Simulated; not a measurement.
Species: Lu3+. Configuration: [Xe] 4f14. All-electron calculation, Dirac Kohn-Sham, LB94 model potential, spin-unpolarised, spherical densities, finite nucleus; Fermi nuclear charge, rms radius 5.37 fm. Program: a radial shooting solver on a logarithmic mesh with Libxc functionals.

Spin-orbit splittings of the eigenvalues, e(l+1/2) - e(l-1/2), with zeta = 2 splitting/(2l+1) and mean radii in bohr:

shell  occ.  splitting (eV)  zeta (eV)  <r> j=l-1/2  <r> j=l+1/2
2p        6            1127      751.2      0.06724      0.07486
3p        6           239.9      159.9       0.2016       0.2157
3d       10           52.54      21.01       0.1894       0.1937
4p        6           54.19      36.13       0.4854       0.5187
4d       10           9.931      3.973       0.5415       0.5532
4f       14           1.574     0.4497       0.7000       0.7136
5p        6           7.305      4.870        1.294        1.401

Run time: the run behind this needed 0.17 s (wall time) on one thread (processor not recorded).
